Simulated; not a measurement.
The numbers below are computed, except where a source is named.
Excited configurations of Pa2+: one electron is placed in a higher orbital outside [Rn] 5f2. The ground configuration is [Rn] 5f2 6d1. Code: a radial shooting solver on a logarithmic mesh with Libxc functionals. Model: scalar-relativistic Kohn-Sham, PBE, spin-unpolarised, spherical densities, point nucleus. Excitation = E - E(ground); binding = E(ion) - E, where the ion is the core of charge +3; n* = 3/sqrt(2 binding) in atomic units, and the quantum defect is n - n*.

outer orbital  excitation (eV)  binding (eV)     n*  quantum defect
6f                      10.237         7.650  4.001           1.999
7s                      -0.504        18.391  2.580           4.420
7p                       4.320        13.567  3.004           3.996
7d                       9.044         8.842  3.721           3.279
7f                      12.789         5.098  4.901           2.099

The Delta-SCF ionisation energy is 17.887 eV (NIST Atomic Spectra Database: 18.6 eV, semi-empirical). Self-interaction in the functional shifts the binding energies and quantum defects, so they are the method's values and not measured ones. Spin polarisation and multiplet splitting are left out, so open shells lie too high by an amount that depends on their filling. Spin-orbit splitting is averaged out at the scalar-relativistic level. A negative excitation energy means that this level of theory puts the configuration below the NIST ground configuration.

Beside tabulated values, note that spin-unpolarised runs miss the spin-polarisation part of the exchange energy of open shells, and scalar-relativistic runs lack spin-orbit coupling.

Time and hardware: 7 timed runs behind this needed 0.18 to 0.21 s of wall time each (median 0.19 s), on one thread (processor not recorded).
